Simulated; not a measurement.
The same atomization along the group B, Al, Ga.

Gas-phase electronic energies from the program, PBE0-D4/def2-TZVP geometries. CCSD(T)/CBS is the MP2 limit (def2-TZVPP, def2-QZVPP) plus CCSD(T) − MP2 in def2-TZVPP, frozen cores. This one scheme is used for every species, atoms too. Functionals use def2-TZVPP. Open shells (•) are unrestricted, without spin–orbit coupling. Spin–orbit coupling would lower the free atoms: a little for Al, B, O, Si; clearly for Ga. For Ga outer-core shells are correlated without core-valence functions, so the limit isn't a true one: a few kJ/mol of doubt a bond, and 10 to 20 or more in all where bonds break to atoms. Scalar relativity is left out up to krypton. One conformer a species, not always the lowest. Close contacts that the SMILES don't draw, and that count in the energies: Ga···O 2.20 Å in `O[Si](O)(O)[O][GaH2]`.

```json
{"reaction": "`BO[Si](O)(O)O` → B• + 5 H• + 4 O• + Si•", "ωB97M-V (kcal/mol)": "1103.8", "MP2/CBS(def2) (kcal/mol)": "1140.1", "CCSD(T)/CBS(def2) (kcal/mol)": "1104.5"}
{"reaction": "`O[Si](O)(O)[O][AlH2]` → Al• + 5 H• + 4 O• + Si•", "ωB97M-V (kcal/mol)": "1040.3", "MP2/CBS(def2) (kcal/mol)": "1078.5", "CCSD(T)/CBS(def2) (kcal/mol)": "1046.1"}
{"reaction": "`O[Si](O)(O)[O][GaH2]` → Ga• + 5 H• + 4 O• + Si•", "ωB97M-V (kcal/mol)": "1008.1", "MP2/CBS(def2) (kcal/mol)": "1047.6", "CCSD(T)/CBS(def2) (kcal/mol)": "1015.6"}
```

Largest T1 diagnostic: 0.018, for Al•.

For atomizations the MP2-based limit and the directly extrapolated one differ by several kJ/mol either way, and by 10 to 25 for some Ge, Se and Sn compounds, so smaller differences from it don't rank the levels.

Wall-clock times of runs on species here (11 atoms): PBE0-D4/def2-TZVPP single point (3 runs), 3.3 to 14 s each on 2 to 4 threads, plus one NVIDIA H100 GPU for one of the runs; CCSD(T)/def2-TZVPP single point (3 runs), 7.5 s to 8.5 min each on 2 to 4 threads, plus one NVIDIA H100 GPU for one of the runs. They ran on various AMD EPYC and Arm Neoverse processors. The hosts and some GPUs were shared with other jobs. The program was a development build.
